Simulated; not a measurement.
Reactions of AlBH6OSi, SMILES `[BH2][AlH][O][SiH3]`.

Gas-phase electronic energies from the program, PBE0-D4/def2-TZVP geometries. CCSD(T)/CBS adds triple-zeta CCSD(T) − MP2 to the extrapolated MP2 energy (def2 sets, frozen cores). This one scheme is used for every species. DFT in def2-TZVPP. One conformer a species, not always the lowest. Close contacts that the SMILES don't draw, and that count in the energies: H···Al 1.99 Å in `B[NH][AlH][Cl]`.

```
                                                                       reaction  CCSD(T)/CBS(def2) (eV)
      `[BH2][AlH][O][SiH3]` + `CN[SiH3]` → `[BH2][AlH][N](C)[SiH3]` + `O[SiH3]`                    0.63
    `[BH2][AlH][O][SiH3]` + `CCO[SiH2]C` → `[BH2][AlH][O][SiH2]C` + `CCO[SiH3]`                   -0.01
               `[BH2][AlH][O][SiH3]` + `CSBO` → `CSBO[SiH3]` + `[BH2][AlH][OH]`                    0.19
`[BH2][AlH][O][SiH3]` + `[NH2][AlH][Cl]` → `B[NH][AlH][Cl]` + `[AlH2][O][SiH3]`                       ?
                 `[BH2][AlH][O][SiH3]` + `N=C=N` → `BN=C=N` + `[AlH2][O][SiH3]`                   -1.51
```

**Question.** Fill in the missing values. (Best estimate.)

**Answer.** The calculation gave: `[BH2][AlH][O][SiH3]` + `[NH2][AlH][Cl]` → `B[NH][AlH][Cl]` + `[AlH2][O][SiH3]`: -1.59 eV.

Largest T1 diagnostic: 0.017, for `N=C=N`.

Wall times of runs on species here: PBE0-D4/def2-TZVP vibrational analysis (12 runs), 10 s to 2.8 min each. They ran on 2 to 4 threads of various Arm Neoverse and Intel Xeon processors (where recorded). Some shared hosts; development build.
